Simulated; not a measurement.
All-electron atom: Og I in [Rn] 5f14 6d10 7s2 7p6 (a chosen configuration; the ground configuration is not known). All-electron calculation, scalar-relativistic Kohn-Sham, LDA (Slater exchange, VWN5 correlation), spin-unpolarised, spherical densities, finite nucleus; Fermi nuclear charge, rms radius 6.14 fm (estimated from 0.836 A^(1/3) + 0.57 fm). Program: a radial shooting solver on a logarithmic mesh with Libxc functionals.

Radial electron density D(r) = 4 pi r^2 rho(r):

```
   r/bohr * D(r) (the largest magnitude, 251, reaches the edge; | marks zero)
 0.002419 |                                    *
 0.003305 |                                        *
 0.004552 |                                          *
 0.006219 |                                       *
 0.008564 |                                   *
   0.0117 |                                  *
  0.01598 |                                       *
  0.02201 |                                                  *
  0.03007 |                                                      *
  0.04141 |                                              *
  0.05657 |                                            *
  0.07791 |                                                      *
   0.1064 |                                               *
   0.1454 |                                      *
   0.2002 |                                           *
   0.2736 |                           *
   0.3767 |                  *
   0.5147 |                 *
   0.7088 |         *
   0.9683 |     *
    1.323 |  *
    1.822 | *
    2.489 |*
    3.427 *
    4.682 *
    6.448 *
    8.809 *
```

D(r) has 5 maxima, at r = 0.00434, 0.0282, 0.0837, 0.195, 0.446 bohr, and minima at 0.0110, 0.0506, 0.142, 0.368 bohr, inside which lie 1.76, 10.37, 30.17, 62.95 electrons.

The run behind this needed 1.7 s (wall time) on one thread (processor not recorded).
